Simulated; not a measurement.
Species: S I. Configuration: [Ne] 3s2 3p4. All-electron calculation, scalar-relativistic Kohn-Sham, SCAN, spin-polarised, spherical densities, finite nucleus; open shells are filled with parallel spins first; meta-GGA in the generalised Kohn-Sham scheme; Fermi nuclear charge, rms radius 3.2611 fm. Program: a radial shooting solver on a logarithmic mesh with Libxc functionals.

Unscreened Slater integrals over Kohn-Sham orbitals (hartree). They are taken over the spin-up orbitals.

integral      value
F0(3p,3p)   0.44802
F2(3p,3p)   0.22345
F0(3p,3s)   0.48503
G1(3p,3s)   0.31687
F0(3p,2p)   0.61621
F2(3p,2p)  0.093691
G0(3p,2p)  0.036456
G2(3p,2p)  0.035914
F0(3s,3s)   0.53222
F0(3s,2p)   0.70999
G1(3s,2p)  0.048250
F0(2p,2p)    2.0791
F2(2p,2p)   0.96230

Derived for the open shells (J is the average intra-shell exchange parameter used in DFT+U). 3p: J = F2/5 = 0.04469 hartree; in LS coupling 1D lies 6 F2/25 = 0.05363 hartree above 3P.

The run behind this took 0.23 s of wall time on one thread (processor not recorded).
